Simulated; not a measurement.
Reactions of `C[S][Ge][Cl]`.

Gas-phase electronic energies from the program, PBE0-D4/def2-TZVP geometries. CBS: MP2 limit from def2 TZ/QZ plus the TZ coupled-cluster correction, frozen cores. This one scheme is used for every species. For Ge outer-core shells are correlated without core-valence functions, which leaves a few kJ/mol of doubt a bond. Scalar relativity is left out up to krypton. One conformer a species, not always the lowest.

Problem. Order these by ΔE at CCSD(T)/CBS, lowest first. (Best estimate.)
A. `C[S][Ge][Cl]` + `N=C(N)[SiH3]` → `C[S][Ge][NH2]` + `N=C([SiH3])Cl`
B. 2 `C[S][Ge][Cl]` → `C[S][Ge][S]C` + `[Cl][Ge][Cl]`
C. `C[S][Ge][Cl]` + `NCF` → `[Cl][GeH]` + `CSC(N)F`
D. `C[S][Ge][Cl]` + `CNC` → `C[N](C)[Ge][Cl]` + CH₃SH
E. `C[S][Ge][Cl]` + `CS[Si]S` → `[SH][Ge][Cl]` + `CS[Si]SC`
F. `C[S][Ge][Cl]` + `C=NCO` → `C=NC(C)O` + `[SH][Ge][Cl]`

Solution. F (-28.6 kJ/mol), B (-0.8 kJ/mol), D (+11.0 kJ/mol), E (+28.2 kJ/mol), A (+68.6 kJ/mol), C (+158.3 kJ/mol).

Largest T1 diagnostic: 0.015, for `CS[Si]SC`.

Wall-clock times of runs on species here: PBE0-D4/def2-TZVP vibrational analysis (12 runs), 4.3 s to 8.3 min each. They ran on 2 to 4 threads of various AMD EPYC, Arm Neoverse and Intel Xeon processors (where recorded), plus one NVIDIA H100 GPU for one of the runs. Some shared hosts and GPUs; development build.
